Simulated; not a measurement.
Consider the formal exchange of groups at the Si–O bond: `O[Si](O)(O)O` + `BOC(C)F` → `BO[Si](O)(O)O` + `CC(O)F`.

Program: an electronic-structure code. Geometries: PBE0-D4/def2-TZVP. ΔE: electronic, gas phase. CCSD(T)/CBS is the MP2 limit (def2-TZVPP, def2-QZVPP) plus CCSD(T) − MP2 in def2-TZVPP, frozen cores. This one scheme is used for every species. One conformer a species, not always the lowest.

```json
{"species": "`O[Si](O)(O)O`", "CCSD(T)/CBS(def2) energy (Eh)": "-592.41321"}
{"species": "`BOC(C)F`", "CCSD(T)/CBS(def2) energy (Eh)": "-279.50675"}
{"species": "`BO[Si](O)(O)O`", "CCSD(T)/CBS(def2) energy (Eh)": "-617.83374"}
{"species": "`CC(O)F`", "CCSD(T)/CBS(def2) energy (Eh)": "-254.08332"}
```

(1) Work out ΔE.

Largest T1 diagnostic among the species: 0.013.

## Answers

(1) ΔE = (-617.83374) + (-254.08332) − (-592.41321) − (-279.50675) = 0.00290 Eh = +7.6 kJ/mol.

In def2-TZVPP, CCSD(T) changes the Hartree–Fock value by +4.8 kJ/mol (the triples alone add +0.6 kJ/mol) and MP2 changes it by +5.1 kJ/mol.

Wall-clock times of runs on species here: PBE0-D4/def2-TZVP vibrational analysis (3 runs), 3 to 4.1 min each. They ran on 2 to 4 threads of Arm Neoverse V1 or Intel Xeon at 2.5 GHz (where recorded). Some shared hosts; development build.
